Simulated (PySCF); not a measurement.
Parent: `[BH2:1][N:2]([CH3:3])[CH3:4]`, C2H8BN.

Method used: PySCF, PBE0-D3(BJ)/def2-SVP geometry optimisation, gas phase. One conformer each, not checked by frequencies here.

```tsv
coordinate of the parent	value
B1–N2	1.391 Å
N2–C3	1.445 Å
N2–C4	1.444 Å
B1–N2–C3	123.2°
B1–N2–C4	123.2°
C3–N2–C4	113.6°
```

Q: How does the shared frame change in `[CH3:1][N:2]([CH3:3])[BH:4][c:5]1[cH:6][cH:7][cH:8][cH:9][cH:10]1` with N2–B4–C5–C6 138°, C8H12BN? Atoms pair as B1 = B4, N2 = N2, C3 = C1, C4 = C3 (parent first).

A: 
| parent | relative | value in the relative | change |
| --- | --- | --- | --- |
| B1–N2 | B4–N2 | 1.399 Å | +0.008 |
| N2–C3 | N2–C1 | 1.445 Å | 0.000 |
| N2–C4 | N2–C3 | 1.444 Å | 0.000 |
| B1–N2–C3 | B4–N2–C1 | 121.7° | -1.5 |
| B1–N2–C4 | B4–N2–C3 | 125.4° | +2.2 |
| C3–N2–C4 | C1–N2–C3 | 112.9° | -0.7 |

Of the parent's bonds, B1–N2 changes most (+0.008 Å). Bonds of the relative outside the shared frame: B4–C5 1.570, C5–C6 1.406, C6–C7 1.393, C7–C8 1.395, C8–C9 1.394, C9–C10 1.394, C5–C10 1.406 Å. Point group C2v → C1.

Q: How does the shared frame change in `[CH2:1]=[C:2]([CH3:3])[BH:4][N:5]([CH3:6])[CH3:7]` with C1–C2–B4–N5 -54°, C5H12BN? Atoms pair as B1 = B4, N2 = N5, C3 = C6, C4 = C7 (parent first).

A: 
| parent | relative | value in the relative | change |
| --- | --- | --- | --- |
| B1–N2 | B4–N5 | 1.398 Å | +0.007 |
| N2–C3 | N5–C6 | 1.445 Å | 0.000 |
| N2–C4 | N5–C7 | 1.444 Å | 0.000 |
| B1–N2–C3 | B4–N5–C6 | 121.9° | -1.3 |
| B1–N2–C4 | B4–N5–C7 | 125.1° | +1.9 |
| C3–N2–C4 | C6–N5–C7 | 113.0° | -0.6 |

Of the parent's bonds, B1–N2 changes most (+0.007 Å). Bonds of the relative outside the shared frame: C1=C2 1.343, C2–C3 1.504, C2–B4 1.572 Å. Point group C2v → C1.

Q: How does the shared frame change in `[CH3:1][N:2]([CH3:3])[BH:4][CH:5]1[CH2:6][CH2:7][CH2:8][CH2:9]1` with N2–B4–C5–C6 111°, B4–C5–C6–C7 153°, C5–C6–C7–C8 -8°, C6–C7–C8–C9 -19°, C7–C8–C9–C5 38°, C7H16BN? Atoms pair as B1 = B4, N2 = N2, C3 = C1, C4 = C3 (parent first).

A: 
```csv
parent,relative,value in the relative,change
B1–N2,B4–N2,1.400 Å,+0.009
N2–C3,N2–C1,1.444 Å,-0.001
N2–C4,N2–C3,1.443 Å,-0.001
B1–N2–C3,B4–N2–C1,122.1°,-1.1
B1–N2–C4,B4–N2–C3,125.1°,+1.9
C3–N2–C4,C1–N2–C3,112.8°,-0.8
```

Of the parent's bonds, B1–N2 changes most (+0.009 Å). Bonds of the relative outside the shared frame: B4–C5 1.577, C5–C6 1.544, C6–C7 1.548, C7–C8 1.539, C8–C9 1.528, C5–C9 1.535 Å. Point group C2v → C1.

Q: How does the shared frame change in `[CH3:1][N:2]([CH3:3])[BH:4][c:5]1[cH:6][cH:7][cH:8][s:9]1` with N2–B4–C5–C6 -26°, C6H10BNS? Atoms pair as B1 = B4, N2 = N2, C3 = C3, C4 = C1 (parent first).

A: 
```
  parent  relative  value in the relative  change
   B1–N2     B4–N2                1.400 Å  +0.009
   N2–C3     N2–C3                1.443 Å  -0.002
   N2–C4     N2–C1                1.444 Å   0.000
B1–N2–C3  B4–N2–C3                 125.2°    +2.0
B1–N2–C4  B4–N2–C1                 121.5°    -1.7
C3–N2–C4  C3–N2–C1                 113.3°    -0.3
```

Of the parent's bonds, B1–N2 changes most (+0.009 Å). Bonds of the relative outside the shared frame: B4–C5 1.557, C5–C6 1.386, C6–C7 1.418, C7–C8 1.374, C8–S9 1.708, C5–S9 1.734 Å. Point group C2v → C1.

Cost: 5 timed runs behind this (PBE0-D3(BJ)/def2-SVP geometry optimisation; inputs of 12 to 25 atoms) took 18 s to 6.4 min of wall time each (median 4.9 min), on one thread of various Arm Neoverse and Intel Xeon processors. The hosts were shared with other jobs, which can slow a run.
